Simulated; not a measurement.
Harmonic frequencies (cm⁻¹) at PBE0-D4/def2-TZVP from the program: 104, 131, 144, 247, 369, 386, 391, 470, 602, 733, 747, 854, 947, 1037, 1167, 1180, 2634, 2666.

Each molecule was computed in one conformer, which needn't be the lowest.

Which molecule is it?
A. `OC[O][GaH][F]`
B. `C=C1SC1F`
C. `[CH]1=N[CH2][AlH]1`
D. `[F][Al]1[BH]O[B]1S`

D.

Wall times of runs on species here: PBE0-D4/def2-TZVP vibrational analysis (4 runs), 1.8 to 2.4 min each. They ran on 2 to 4 threads of Arm Neoverse V1 or Intel Xeon Platinum 8259CL. Shared hosts; development build.
